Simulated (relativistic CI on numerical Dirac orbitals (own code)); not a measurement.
**Rf⁶⁹⁺: computed level list**

Computed by Dirac-Coulomb-Breit CI, separate exchange-only KLI orbitals for each configuration, a model potential for QED, unscaled Slater integrals (own radial code, finite nucleus).

Configurations in the expansion (outside the closed core [Ar] 3d10): 4s2 4p5, 4s2 4p4 4d, 4s 4p6, 4s2 4p4 4f, 4s 4p5 4d, 4s 4p5 4f, 4s2 4p3 4d 4f, 4s 4p4 4d2, 4p6 4d, 4p6 4f, 4p5 4d2, 4p4 4d3, 4p4 4d2 4f. Double excitations out of closed p, d and f shells are left out; levels of such configurations are missing from the list, as are those of other unlisted configurations, and high levels can miss mixing partners.

The lowest level is 4s2 4p5 2P°_3/2, with 100 % of that term; Hund's rules for 4s2 4p5 give 2P° with J = 3/2, in agreement.

```tsv
No.	Configuration	Term	J	E (Ry)	%	Next component (%)	jj configuration (%)
1	4s2 4p5	2P°	3/2	0.0000	100		4p3/2^3 (100)
2	4s2 4p4 4d	4D	3/2	19.0286	33	33 2D	4p3/2^2 4d3/2 (100)
3	4s2 4p4 4d	4D	5/2	19.4598	34	27 2F	4p3/2^2 4d3/2 (99)
4	4s2 4p4 4d	4P	1/2	19.4886	52	25 2P	4p3/2^2 4d3/2 (99)
5	4s2 4p4 4d	2F	7/2	19.6048	37	29 2G	4p3/2^2 4d3/2 (100)
6	4s2 4p4 4d	2D	3/2	20.7323	66	18 4F	4p3/2^2 4d3/2 (99)
7	4s2 4p4 4d	2F	7/2	27.5882	49	41 4D	4p3/2^2 4d5/2 (100)
8	4s2 4p4 4d	4F	9/2	27.7181	67	33 2G	4p3/2^2 4d5/2 (100)
9	4s2 4p4 4d	2P	1/2	28.2645	62	21 2S	4p3/2^2 4d5/2 (99)
10	4s2 4p4 4d	2D	5/2	29.3096	55	21 4P	4p3/2^2 4d5/2 (100)
11	4s2 4p4 4d	2P	3/2	30.0319	44	33 2D	4p3/2^2 4d5/2 (99)
12	4s2 4p4 4d	2D	5/2	30.4717	62	18 4D	4p3/2^2 4d5/2 (98)
13	4s2 4p5	2P°	1/2	44.3932	99		4p1/2 4p3/2^4 (99)
14	4s2 4p4 4f	2F°	5/2	50.7021	43	39 4F°	4p3/2^2 4f5/2 (100)
15	4s2 4p4 4f	4D°	3/2	50.9453	39	36 2D°	4p3/2^2 4f5/2 (99)
16	4s2 4p4 4f	4F°	7/2	51.1329	34	29 2G°	4p3/2^2 4f5/2 (96)
17	4s2 4p4 4f	4D°	1/2	51.2379	66	33 2P°	4p3/2^2 4f5/2 (99)
18	4s2 4p4 4f	2G°	9/2	51.2483	38	31 2H°	4p3/2^2 4f5/2 (100)
19	4s2 4p4 4f	2F°	5/2	52.4006	60	17 4G°	4p3/2^2 4f5/2 (96)
20	4s2 4p4 4f	2G°	9/2	53.5744	49	40 4F°	4p3/2^2 4f7/2 (100)
21	4s2 4p4 4f	4G°	11/2	53.6825	67	33 2H°	4p3/2^2 4f7/2 (100)
22	4s2 4p4 4f	2D°	3/2	54.0846	51	30 2P°	4p3/2^2 4f7/2 (99)
23	4s2 4p4 4f	2F°	7/2	54.3545	62	16 4F°	4p3/2^2 4f7/2 (96)
24	4s2 4p4 4f	2D°	5/2	54.6491	48	30 2F°	4p3/2^2 4f7/2 (96)
25	4s2 4p4 4f	2F°	7/2	55.1931	61	18 4D°	4p3/2^2 4f7/2 (100)
26	4s 4p6	2S	1/2	58.9591	88	5 4s2 4p4 4d 2S	4s (88)
27	4s2 4p4 4d	4D	1/2	62.8478	80	15 2P	4p1/2 4p3/2^3 4d3/2 (98)
28	4s2 4p4 4d	4F	3/2	63.4539	36	30 4D	4p1/2 4p3/2^3 4d3/2 (98)
29	4s2 4p4 4d	4F	5/2	63.8209	49	38 2F	4p1/2 4p3/2^3 4d3/2 (99)
30	4s2 4p4 4d	2G	7/2	63.9245	59	24 2F	4p1/2 4p3/2^3 4d3/2 (99)
31	4s2 4p4 4d	2D	5/2	65.8975	43	29 2F	4p1/2 4p3/2^3 4d3/2 (98)
32	4s2 4p4 4d	2P	3/2	66.0336	37	31 2D	4p1/2 4p3/2^3 4d3/2 (98)
33	4s2 4p4 4d	2P	1/2	66.2084	33	29 4P	4p1/2 4p3/2^3 4d3/2 (89)
34	4s2 4p3 4d 4f	4I	9/2	69.6154	28	28 2H	4p3/2 4d3/2 4f5/2 (99)
35	4s2 4p3 4d 4f	4H	7/2	69.8432	33	24 2G	4p3/2 4d3/2 4f5/2 (99)
36	4s2 4p3 4d 4f	4G	5/2	70.4102	49	21 2F	4p3/2 4d3/2 4f5/2 (99)
37	4s2 4p3 4d 4f	2D	3/2	70.4709	25	24 4F	4p3/2 4d3/2 4f5/2 (99)
38	4s2 4p3 4d 4f	4D	1/2	70.4732	43	33 2P	4p3/2 4d3/2 4f5/2 (99)
39	4s2 4p3 4d 4f	2I	11/2	70.4941	26	18 4I	4p3/2 4d3/2 4f5/2 (97)
40	4s2 4p3 4d 4f	2F	5/2	70.5011	24	18 4G	4p3/2 4d3/2 4f5/2 (99)
41	4s2 4p3 4d 4f	2G	7/2	70.8027	23	20 2F	4p3/2 4d3/2 4f5/2 (98)
42	4s2 4p3 4d 4f	4G	5/2	71.3440	30	24 2F	4p3/2 4d3/2 4f5/2 (98)
43	4s2 4p3 4d 4f	4G	7/2	71.3550	24	23 2G	4p3/2 4d3/2 4f5/2 (95)
44	4s2 4p3 4d 4f	4F	3/2	71.5473	42	24 2D	4p3/2 4d3/2 4f5/2 (97)
45	4s2 4p4 4d	4D	7/2	71.6408	46	37 4F	4p1/2 4p3/2^3 4d5/2 (99)
```

Energies count from the lowest computed level; ° marks odd parity. Filled j subshells are mostly left out of the jj labels.

The mean weight of the leading LS term, summed over parents, in these 45 levels is 49 %, and that of the leading jj configuration (from the same eigenvectors) 98 %, so jj coupling describes them better and the LS labels are nominal.

At this charge energies of transitions that change n are usually good to better than 1 %, and those within a shell (Δn = 0) to a few per cent.

LS names give the leading component of a level, which can be under half, so a name can repeat, a term be missing and a line seem to break the LS rules.

The calculation behind this took 1.6 s of wall time on one thread of Arm Neoverse V2. The host was shared, so the time is rough.
